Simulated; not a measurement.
Species: S+. Configuration: [He] 2s2 2p5.5 3s2 3p3 4f0.5 (fractional occupations, a model configuration).

Method: scalar-relativistic Kohn-Sham, MS2 meta-GGA, spin-polarised, spherical densities, finite nucleus; open shells are filled with parallel spins first; meta-GGA in the generalised Kohn-Sham scheme; Fermi nuclear charge, rms radius 3.2611 fm; computed with a radial shooting solver on a logarithmic mesh with Libxc functionals.

Energy parts (hartree):
| part | energy |
|---|---|
| total | -395.66255 |
| kinetic | 397.22926 |
| electron-nucleus | -931.30381 |
| Hartree | 163.20608 |
| exchange-correlation | -24.79408 |

Orbitals (lengths in bohr, moments of r in powers of bohr; <r^-3> diverges for s and p1/2; r(max) is where P^2 peaks):
orbital  occ.  eigenvalue (hartree)   r(max)    <r^-3>
1s up       1             -90.05622  0.06329         -
1s down     1             -89.99812  0.06328         -
2s up       1              -8.99800   0.3838         -
2s down     1              -8.90459   0.3851         -
2p up       3              -6.90207   0.3231     84.02
2p down   2.5              -6.78628   0.3246     83.32
3s up       1              -1.33871    1.349         -
3s down     1              -1.15526    1.343         -
3p up       3              -0.88130    1.461     7.513
3p down     0              -0.72100    1.472     7.102
4f up     0.5              -0.07538    9.858  0.001796

The highest occupied level is 4f up at -2.051 eV. The configuration is held as typed, so some empty levels lie below it. The electron density at the nucleus is 2965 e/bohr^3 (large components only). Summed over all electrons, <r^2> = 78.95 bohr^2, which gives a Langevin (diamagnetic) susceptibility term of -62.5 x 10^-6 cm^3/mol. The density falls to 0.001 e/bohr^3 at r = 3.47 bohr. The spin density at the nucleus is 0.399 e/bohr^3 (1s -0.958, 2s 1.266, 3s 0.091).

Run time: the calculation behind this took 0.12 s of wall time on one thread (processor not recorded).
